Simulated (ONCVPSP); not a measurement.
# Scattering properties, ONCV potential for Re (Z = 75)

* Element: rhenium (Re)
* Generator: ONCVPSP 4.0.1
* Type: optimised norm-conserving Vanderbilt (ONCV)
* Functional: PBE
* Relativity: scalar-relativistic
* Frozen core: [Kr] 4d10 4f14
* Valence charge: 15
* Reference configuration: 5s2 5p6 5d4 (charge +3)
* Partial waves: 5s: rc 1.75 bohr, ncon 3, nbas 7, qcut 7.5 1/bohr, 1 projector; 5p: rc 1.85 bohr, ncon 4, nbas 7, qcut 5.9 1/bohr, 2 projectors, debl 0.6 Ha; 5d: rc 1.70 bohr, ncon 5, nbas 8, qcut 5.5 1/bohr, 2 projectors, debl 0.6 Ha
* Local potential: polynomial inside 1.15 bohr (lpopt 5, dvloc0 0 Ha)
* Core correction: none

In the p channel the program set the typed energies aside and used -2.813, 0.250 Ha. In the d channel the program set the typed energies aside and used -1.215, 0.250 Ha.

The phase is arctan(r·R′/R) of the radial function R(r), unwrapped; energies in Ha, scanned from -6 to 5 Ha. A pole is an energy at which the radial function vanishes at the test radius. The pseudo phase is shifted by a multiple of π to meet the all-electron one at the reference energy, and phase errors are pseudo minus all-electron; the curves can meet again beyond the range given. Levels narrower than the energy grid can be missing from the lists of poles.

```
channel  radius (bohr)  reference energy (Ha)  poles, all-electron       poles, pseudo  unbroken range about the reference energy with phases within 0.05 rad  phase error 1 Ha above the reference energy (rad)
      s           1.77                  -4.23          -3.93, 4.44  -3.94, -2.28, 4.81                                                             below -3.1                                             -0.033
      p           1.88                  -2.81          -2.40, 4.86         -2.40, 4.57                                                        the whole range                                             -0.000
      d           1.73                  -1.21                 0.36                0.36                                                              below 3.6                                             +0.000
```

Note: ghosts flagged at negative energy: s at -65.7 eV; no localised positive-energy state flagged. A true bound ghost makes a file unfit for plane-wave use.

Phases in the p channel:

| E (Ha) | all-electron | pseudo |
| --- | --- | --- |
| -5.96 | 1.326 | 1.326 |
| -5.40 | 1.295 | 1.295 |
| -4.84 | 1.248 | 1.247 |
| -4.28 | 1.159 | 1.159 |
| -3.72 | 0.914 | 0.913 |
| -3.16 | -0.559 | -0.559 |
| -2.60 | -1.482 | -1.482 |
| -2.04 | -1.677 | -1.678 |
| -1.48 | -1.797 | -1.797 |
| -0.92 | -1.929 | -1.929 |
| -0.36 | -2.154 | -2.154 |
| 0.20 | -2.701 | -2.701 |
| 0.76 | -3.689 | -3.690 |
| 1.32 | -4.213 | -4.215 |
| 1.88 | -4.421 | -4.423 |
| 2.44 | -4.526 | -4.529 |
| 3.00 | -4.592 | -4.596 |
| 3.56 | -4.638 | -4.644 |
| 4.12 | -4.673 | -4.683 |
| 4.68 | -4.704 | -4.720 |

Time and hardware: the ONCVPSP run behind this took 3.4 s on one thread (processor not recorded).
